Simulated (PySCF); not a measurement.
# Bonding in `C[SiH2]/C=C(/Cl)C=O`

Compound: C₄H₇ClOSi.
SMILES with atom numbers: `[CH3:1][SiH2:2]/[CH:3]=[C:4](/[Cl:5])[CH:6]=[O:7]` (hydrogens: H8, H9, H10 on C1; H11, H12 on Si2; H13 on C3; H14 on C6)

Structure used (GFN2-xTB), in Å, numbered top down from 1:
```
atom  x, y, z in Å
C1    -1.755   -0.134    1.015
Si2   -0.772    1.021   -0.128
C3     0.317    0.017   -1.320
C4     1.438   -0.583   -0.923
Cl5    2.473   -1.497   -1.983
C6     1.877   -0.498    0.463
O7     1.236    0.079    1.308
H8    -1.122   -0.610    1.754
H9    -2.515    0.432    1.544
H10   -2.260   -0.911    0.447
H11   -1.741    1.640   -1.058
H12   -0.030    2.098    0.518
H13    0.021   -0.062   -2.355
H14    2.834   -0.992    0.697
```

Bond orders from the PBE0/pcSseg-1 density (PySCF). Isolated species at its GFN2-xTB geometry (one conformer only).

**Question.** How far do the computed orders between heavy atoms stray from the drawn ones?

**Answer.** The largest departure is 0.241, at C3–C4 (drawn double, 1.759). Drawn single, order below 0.88: Si2–C3 (0.818).

**Question.** Give the Mayer order of every bond between heavy atoms, beside its length.

**Answer.** 
| bond | drawn as | length (Å) | Mayer order |
| --- | --- | --- | --- |
| C1–Si2 | single | 1.899 | 0.962 |
| Si2–C3 | single | 1.902 | 0.818 |
| C3–C4 | double | 1.332 | 1.759 |
| C4–Cl5 | single | 1.741 | 1.053 |
| C4–C6 | single | 1.456 | 0.986 |
| C6–O7 | double | 1.207 | 1.900 |

Bonds between the same two heavy elements. C–Si: lowest Si2–C3 (0.818, 1.902 Å), highest C1–Si2 (0.962, 1.899 Å). C–C: lowest C4–C6 (0.986, 1.456 Å), highest C3–C4 (1.759, 1.332 Å).

**Question.** And the bonds to hydrogen?

**Answer.** C–H: 0.94 to 0.96 (5 bonds); H–Si: 0.92 to 0.95 (2 bonds).

**Question.** Sum the orders of all bonds at each heavy atom with more than one neighbour and set the sums beside the valence in the SMILES.

**Answer.** C1 3.830 (drawn 4), Si2 3.647 (drawn 4), C3 3.518 (drawn 4), C4 3.798 (drawn 4), C6 3.825 (drawn 4). Orders between atoms that aren't bonded are not in these sums.

For a closed shell the Mayer order of atoms A and B is Σ (PS)μν (PS)νμ over the basis functions μ on A and ν on B, with P the density and S the overlap matrix.

The PBE0/pcSseg-1 NMR shielding run behind this (14 atoms in its input) took 36 s of wall time on one thread of Arm Neoverse N1, with a peak memory of 0.75 GiB. The host was shared with other jobs.
